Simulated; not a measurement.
Relaxation path of C3H9B2 (drawn as [BH]C(B)(C)C). Level of theory: PBE-D3(BJ)/def2-TZVP, unrestricted as run.

SMILES: CC(B)(C)[BH]
```xyz
14

B      0.8556     0.2655     1.5794
C     -0.7129    -1.2014     0.1766
B      1.2751    -0.0224    -0.9616
C     -0.7584     1.2996    -0.1223
C      0.1355     0.0817     0.1618
H      1.5894    -0.5622     1.9967
H     -1.4992    -1.1434     0.9610
H     -0.0833    -2.0960     0.3807
H     -1.2175    -1.3483    -0.8035
H      1.3650    -0.9816    -1.6469
H      2.0237     0.8762    -1.1342
H     -1.5497     1.3954     0.6532
H     -1.2587     1.1962    -1.1102
H     -0.1646     2.2409    -0.1306
```
Charge 0, spin multiplicity 2.

Energy above the end point at the optimiser's evaluations (trial steps that it rejected included):

```
evaluation | kcal/mol
        1 | ############################## 28.68
        4 | #################### 18.94
        6 | ################ 15.28
        9 | ############# 12.39
       11 | ########## 9.92
       14 | ########## 9.47
       16 | ########## 9.09
       19 | ###### 6.13
       21 | ## 1.73
       24 |  0.03
       26 |  0.00
       29 |  0.00
```

Distances along the way (Å):

```tsv
evaluation	B1–B3	B1–H11
1	2.59	3.02
6	2.04	2.69
12	1.78	2.61
17	1.76	2.11
23	1.67	1.33
29	1.68	1.34
```

Outcome: it rearranges (formed B1–B3, B1–H11); minimum (Cs). Another start of this set ends 15.8 kcal/mol lower at this level (bonds 1 B–B, 4 B–C, 4 B–H, 1 C–C, 6 C–H; C1). <S²> = 0.75.
